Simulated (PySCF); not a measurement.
HNaO, quintet, geometry from GFN2-xTB of the parent state (such geometries of metal compounds can be far from the true shape) (a higher spin typed on purpose: for a closed-shell molecule this is an excited state).

PySCF was given this input:
```python
from pyscf import gto, scf, dft

mol = gto.M(
    atom='''
Na   -0.607087   -0.345670   -0.499162
O     0.685963    0.344731    0.564711
H     1.190254    1.044526    0.973099
''',
    basis='6-311g**',
    charge=0,
    spin=4,
    verbose=4,
)

mf = dft.ROKS(mol)
mf.xc = 'b3lyp'
mf.kernel()
mf.analyze()
```

**Question.** What is the computed dipole moment (B3LYP/6-311G** (PySCF))?

**Answer.** 1.27 D

**Question.** What is the computed number of basis functions (B3LYP/6-311G**)?

**Answer.** 50

**Question.** What is the computed total energy (B3LYP/6-311G**)?

**Answer.** -237.6746 Eh

These values belong to the state on which the SCF converged, which isn't shown to be the lowest.
